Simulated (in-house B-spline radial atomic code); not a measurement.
Values are calculated unless marked as measured or tabulated.
## Extrapolating the RPA correlation energy in partial waves: Lv VI (Lv5+)

All-electron RPA on r2SCAN orbitals from a B-spline radial code for spherical atoms, scalar-relativistic (spin-free one-electron X2C), finite nucleus, configuration [Rn] 5f14 6d10 7s1, highest spin. The configuration is carried over from the isoelectronic series. Without the two-electron picture change, the correlation of inner shells comes somewhat too large for so heavy an element. With empty states up to angular momentum L the sums are:

```tsv
L	E_c(L) (hartree)
5	-9.143634
6	-9.882179
7	-10.287235
8	-10.522375
```

For large l each further wave adds A/(l + 1/2)⁴, because the basis must build the cusp where two electrons meet.

Problem. Estimate the limit from L = 7 and L = 8.

Solution. Wave 8 adds -0.235140, against a sum of (l + 1/2)⁻⁴ of 1.91569e-04, so A = -1227.4. The sum over l > 8 is ζ(4, 9.5) = 4.5445e-04, close to 1/(3 × 9³) = 4.5725e-04. The tail is -0.557819 and the limit -11.08019 hartree.

Problem. How good is the estimate?

Solution. A run to L = 11 sums to -10.80522 and extrapolates to -10.99218 hartree, 21.37 millihartree from the run before, so it has not settled and is itself too deep. The estimate differs from that by -88.02 millihartree, while the bare sum at L = 8 misses 469.8 millihartree (4.3 %).

Time and hardware: 7 timed runs behind this took 7 to 14 s of wall time each (median 9.8 s), on one thread (processor not recorded).
